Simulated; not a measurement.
Results of a calculation; reference values are marked as such.
Bh+, configuration [Rn] 5f14 6d4 7s2 (the NIST ground configuration).

Level of theory: scalar-relativistic Kohn-Sham, Slater X-alpha with alpha = 0.678, spin-polarised, spherical densities, finite nucleus; open shells are filled with parallel spins first (spin-orbit coupling, left out, can overturn this in heavy ions); Fermi nuclear charge, rms radius 5.97 fm (estimated from 0.836 A^(1/3) + 0.57 fm) (a radial shooting solver on a logarithmic mesh with Libxc functionals).

Energy parts (hartree):
total: -41458.5548
kinetic: 52864.4676
electron-nucleus: -108684.2936
Hartree: 14965.4252
exchange: -604.1541

Orbitals (lengths in bohr, moments of r in powers of bohr):
| orbital | occ. | eigenvalue (hartree) | <1/r> |
|---|---|---|---|
| 1s down | 1 | -6239.024 | 166.7 |
| 1s up | 1 | -6239.024 | 166.7 |
| 2s up | 1 | -1242.443 | 39.39 |
| 2s down | 1 | -1242.439 | 39.39 |
| 2p up | 3 | -963.5634 | 29.46 |
| 2p down | 3 | -963.5602 | 29.46 |
| 3s up | 1 | -328.6897 | 14.20 |
| 3s down | 1 | -328.6883 | 14.20 |
| 3p up | 3 | -253.7229 | 11.50 |
| 3p down | 3 | -253.7215 | 11.50 |
| 3d up | 5 | -203.5429 | 10.43 |
| 3d down | 5 | -203.5406 | 10.43 |
| 4s up | 1 | -91.38973 | 6.228 |
| 4s down | 1 | -91.38685 | 6.228 |
| 4p up | 3 | -67.07175 | 5.189 |
| 4p down | 3 | -67.06891 | 5.189 |
| 4d up | 5 | -47.96427 | 4.661 |
| 4d down | 5 | -47.96100 | 4.661 |
| 4f up | 7 | -29.53001 | 4.313 |
| 4f down | 7 | -29.52700 | 4.314 |
| 5s up | 1 | -22.65374 | 2.932 |
| 5s down | 1 | -22.64741 | 2.932 |
| 5p up | 3 | -14.65132 | 2.437 |
| 5p down | 3 | -14.64536 | 2.437 |
| 5d up | 5 | -7.85829 | 2.065 |
| 5d down | 5 | -7.85118 | 2.066 |
| 6s up | 1 | -3.91583 | 1.279 |
| 6s down | 1 | -3.87577 | 1.288 |
| 6p up | 3 | -1.94907 | 0.9782 |
| 6p down | 3 | -1.87458 | 0.9903 |
| 5f up | 7 | -1.64527 | 1.572 |
| 5f down | 7 | -1.62525 | 1.581 |
| 7s up | 1 | -0.55605 | 0.4738 |
| 6d up | 4 | -0.48558 | 0.6258 |
| 7s down | 1 | -0.46719 | 0.4521 |
| 6d down | 0 | -0.38395 | 0.6181 |

The highest occupied level is 7s down at -12.713 eV. The spin density at the nucleus is -2.9 e/bohr^3 (1s -0.6, 2s -5.0, 3s 1.6, 4s 1.7, 5s 0.4, 6s -122.3, 7s 121.3). The electron density at the nucleus is 2.555e+07 e/bohr^3 (large components only). The density falls to 0.001 e/bohr^3 at r = 4.39 bohr. Spin moment in Bohr magnetons: 4. For comparison, the ionisation energy in NIST's Atomic Spectra Database is 17.5 eV (semi-empirical). In exact Kohn-Sham theory the highest level is minus the ionisation energy, but local and semilocal functionals leave it too shallow, through self-interaction and a potential that decays too fast; potentials with the right tail come closer. Summed over all electrons, <r^2> = 72.33 bohr^2, which gives a Langevin (diamagnetic) susceptibility term of -57.3 x 10^-6 cm^3/mol.

Time and hardware: the calculation behind this took 0.74 s of wall time on one thread (processor not recorded).
